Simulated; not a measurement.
Relaxation path of C4H9Si (intended: SMILES C=C[Si](C)C) (bond C4-H10 stretched by 0.5 A). Level of theory: PBE0/def2-TZVP, unrestricted as run.

SMILES: [Si](C)(C)C=C
```xyz
14

C      2.3640    -0.6147    -0.1608
C      1.5176     0.4243    -0.1350
Si    -0.3006     0.3314    -0.4749
C     -1.3427     1.6483     0.4226
C     -1.0845    -1.4007    -0.4118
H      2.0191    -1.6268    -0.2776
H      3.4294    -0.4915    -0.0374
H      1.9432     1.4149    -0.0207
H     -2.2149     1.9400    -0.1545
H     -1.8480     1.1047     1.8290
H     -0.7549     2.5445     0.6063
H     -0.9595    -1.8418     0.5751
H     -0.6187    -2.0653    -1.1317
H     -2.1489    -1.3676    -0.6289
```
Charge 0, spin multiplicity 2.

Energy above the end point at the optimiser's evaluations (trial steps that it rejected included):

(evaluation, kcal/mol): (1, 41.46); (2, 14.12); (3, 5.15); (4, 1.01); (5, 0.69); (6, 0.81); (7, 0.10); (8, 0.04); (9, 0.02); (10, 0.01); (11, 0.00); (12, 0.00)

Distances along the way (Å):

```tsv
evaluation	C4–H10	Si3–C4	Si3–C5
1	1.59	1.90	1.90
3	1.01	1.91	1.89
5	1.12	1.88	1.88
7	1.10	1.88	1.88
9	1.09	1.88	1.88
12	1.10	1.88	1.88
```

Outcome: the intended bonds are there; minimum (C1). <S²> = 0.76.
